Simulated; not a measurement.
Ideal-gas functions of BFH₃NSi (`FB1N[SiH2]1`) at 500 K and 1 bar, from a frequency run at PBE0-D4/def2-TZVP.

Molar mass 74.93 g/mol, point group Cs (symmetry number 1), electronic degeneracy 1, moments of inertia 28.106, 132.79, 155.001 u Å². Harmonic wavenumbers (cm⁻¹, unscaled): 294, 339, 575, 582, 627, 667, 677, 745, 965, 1004, 1141, 1573, 2215, 2222, 3598.

Use S(trans) = R[1.5 ln M + 2.5 ln T − 1.1517]; rotational temperatures θ = 24.2544 K / I; S(rot) = R[ln(√π/σ · √(T³/θAθBθC)) + 1.5]; for each mode x = 1.438777 ν̃/T, S = R[x/(eˣ − 1) − ln(1 − e⁻ˣ)] and H = RT x/(eˣ − 1); 1 cm⁻¹ = 0.0119627 kJ/mol; R = 8.31446 J/(mol·K).

By hand: the entropy, in J/(mol·K).

Translation 173.4. Rotation: θ = 0.863, 0.1827, 0.1565 K, giving 110.1. Vibration, mode by mode: 9.95, 8.84, 5.02, 4.94, 4.45, 4.06, 3.97, 3.40, 2.07, 1.89, 1.38, 0.50, 0.10, 0.10, 0.00, in all 50.7. Electronic 0.0. Sum 334.2 J/(mol·K).

By hand: H − E and G − E in kJ/mol, counted from the electronic energy.

Zero-point energy ½ × 17224 × 0.0119627 = 103.0; thermal vibration 16.0; translation, rotation and pV give 4 RT = 16.6. H − E = 135.6 kJ/mol, and G − E = 135.6 − 500 × 334.2/1000 = -31.5 kJ/mol.

Vibration gives 15 % of the entropy.

Wall-clock times of runs on this molecule (7 atoms): PBE0-D4/def2-TZVP relaxation, 21 s; PBE0-D4/def2-TZVP vibrational analysis, 76 s. They ran on 2 threads of Arm Neoverse V1. The hosts were shared, so the times are rough. The program was a development build.
